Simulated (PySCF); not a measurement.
Two structures of C$_{2}$H$_{9}$NSi, singlet, reached by relaxing down either side of one saddle point (PBE0-D4/def2-TZVP). Energies are electronic, without zero-point energy. PySCF 2.14 with density fitting (its default auxiliary sets; JK sets also for MP2 and CCSD(T)); basis: def2-TZVPP and def2-QZVPP; cores frozen in the correlated methods. Extrapolation: Hartree–Fock as exp(−7.88 √X), correlation as X^−2.97. First:

```xyz
13
angstrom
Si 0.4171 -0.2135 -0.2020
N 1.5136 0.9599 0.4299
H 1.2586 -1.1960 -0.9449
C -0.5645 -1.1598 1.0840
C -0.7615 0.6613 -1.3565
H 1.1623 1.8045 0.8527
H 2.3614 0.6626 0.8850
H -1.2107 -0.4900 1.6587
H -1.2005 -1.9156 0.6136
H 0.0975 -1.6712 1.7875
H -1.3461 1.4141 -0.8189
H -0.2210 1.1645 -2.1608
H -1.4670 -0.0437 -1.8038
```

Second:

```xyz
13
angstrom
Si -0.0149 -1.0035 -0.4720
N 1.6281 0.1285 -0.0833
H 2.1328 0.3101 -0.9446
C -0.6740 -0.7353 1.3143
C -0.8883 0.4824 -1.3241
H 1.3897 1.0213 0.3470
H 2.2516 -0.3736 0.5402
H -0.6881 0.3144 1.6393
H -1.7093 -1.0924 1.3523
H -0.1224 -1.3227 2.0555
H -0.8844 1.4096 -0.7339
H -0.4744 0.6976 -2.3143
H -1.9383 0.2137 -1.4848
```

(1) Which bonds change from the first to the second?

(2) Give the saddle point's structure and its height above each. (To be estimated.)

The T1 diagnostic stays at or below 0.012. The restricted Hartree–Fock reference is unstable towards an unrestricted one at one or more of these structures.

## Answers

(1) C₂H₉NSi (C[SiH](C)N) → C₂H₆Si (C[Si]C) + NH₃ (still joined by a long Si–N bond); bonds formed: N2–H3; bonds broken: Si1–H3; bonds weakened to dative contacts: Si1–N2.

(2) The calculation gives: 320.8 kJ/mol above the first and 135.0 kJ/mol above the second (CCSD(T) at an estimated basis limit (MP2 extrapolated from triple and quadruple zeta, plus CCSD(T) − MP2 in triple zeta)).
```
13
angstrom
Si 0.2597 -0.5471 -0.4445
N 1.5982 0.6593 0.1727
H 1.8151 -0.1978 -0.8349
C -0.5774 -1.2648 1.0851
C -0.9442 0.6962 -1.1877
H 1.5063 1.6700 0.1329
H 2.2136 0.3637 0.9189
H -0.9318 -0.4537 1.7315
H -1.4400 -1.8733 0.7973
H 0.0973 -1.9021 1.6599
H -1.3281 1.3773 -0.4187
H -0.4700 1.2881 -1.9743
H -1.7987 0.1841 -1.6383
```

Losses and insertions of silylenes and their heavier kin drive the gas-phase chemistry of silicon and germanium vapour deposition.

For scale, one of the runs: CCSD(T)/def2-TZVPP, 261 basis functions, launched by `OMP_NUM_THREADS=4 python run.py`. Time: 21 min of wall clock on 4 CPU threads of an Arm Neoverse V2; the host was shared. Peak host memory: 5.9 GiB.
